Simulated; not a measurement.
Results of a calculation; reference values are marked as such.
Species: Cd+. Configuration: [Ar] 3d10 4s2 4p5 4d10 5s1 4f1 (not the ground configuration).

Level of theory: Dirac Kohn-Sham, AM05, spin-unpolarised, spherical densities, finite nucleus; open shells are shared between the two j in proportion to 2j + 1; Fermi nuclear charge, rms radius 4.6087 fm (a radial shooting solver on a logarithmic mesh with Libxc functionals).

Energy parts (hartree):
part                        energy
total                  -5587.79444
kinetic                 5857.89896
electron-nucleus      -13524.96783
Hartree                 2228.21964
exchange-correlation    -148.94520

Orbitals (lengths in bohr, moments of r in powers of bohr):
[
 {"orbital": "1s1/2", "occ.": "2", "eigenvalue (hartree)": "-973.9733", "<r^2>": "0.001252", "small-component weight": "3.09e-02"},
 {"orbital": "2s1/2", "occ.": "2", "eigenvalue (hartree)": "-145.3305", "<r^2>": "0.02040", "small-component weight": "6.50e-03"},
 {"orbital": "2p1/2", "occ.": "2", "eigenvalue (hartree)": "-135.4115", "<r^2>": "0.01521", "small-component weight": "6.52e-03"},
 {"orbital": "2p3/2", "occ.": "4", "eigenvalue (hartree)": "-128.3496", "<r^2>": "0.01653", "small-component weight": "6.25e-03"},
 {"orbital": "3s1/2", "occ.": "2", "eigenvalue (hartree)": "-27.77445", "<r^2>": "0.1471", "small-component weight": "1.85e-03"},
 {"orbital": "3p1/2", "occ.": "2", "eigenvalue (hartree)": "-23.79570", "<r^2>": "0.1422", "small-component weight": "1.79e-03"},
 {"orbital": "3p3/2", "occ.": "4", "eigenvalue (hartree)": "-22.53380", "<r^2>": "0.1511", "small-component weight": "1.72e-03"},
 {"orbital": "3d3/2", "occ.": "4", "eigenvalue (hartree)": "-15.47497", "<r^2>": "0.1318", "small-component weight": "1.60e-03"},
 {"orbital": "3d5/2", "occ.": "6", "eigenvalue (hartree)": "-15.21823", "<r^2>": "0.1345", "small-component weight": "1.58e-03"},
 {"orbital": "4s1/2", "occ.": "2", "eigenvalue (hartree)": "-4.69462", "<r^2>": "0.8649", "small-component weight": "4.86e-04"},
 {"orbital": "4p1/2", "occ.": "1.66667", "eigenvalue (hartree)": "-3.40758", "<r^2>": "0.9888", "small-component weight": "4.29e-04"},
 {"orbital": "4p3/2", "occ.": "3.33333", "eigenvalue (hartree)": "-3.18723", "<r^2>": "1.053", "small-component weight": "4.07e-04"},
 {"orbital": "4d3/2", "occ.": "4", "eigenvalue (hartree)": "-1.19903", "<r^2>": "1.693", "small-component weight": "2.69e-04"},
 {"orbital": "4d5/2", "occ.": "6", "eigenvalue (hartree)": "-1.17030", "<r^2>": "1.735", "small-component weight": "2.63e-04"},
 {"orbital": "4f5/2", "occ.": "0.428571", "eigenvalue (hartree)": "-0.09140", "<r^2>": "82.30", "small-component weight": "3.79e-06"},
 {"orbital": "4f7/2", "occ.": "0.571429", "eigenvalue (hartree)": "-0.09140", "<r^2>": "82.30", "small-component weight": "3.79e-06"},
 {"orbital": "5s1/2", "occ.": "1", "eigenvalue (hartree)": "-0.72620", "<r^2>": "6.376", "small-component weight": "7.49e-05"}
]

The highest occupied level is 4f7/2 at -2.487 eV. The electron density at the nucleus is 1.59e+05 e/bohr^3. The density falls to 0.001 e/bohr^3 at r = 3.68 bohr.

Run on one thread of a shared host, so times are rough (Arm Neoverse V2): 0.14 s of CPU time, 0.14 s wall, 17 iterations on 2314 mesh points.
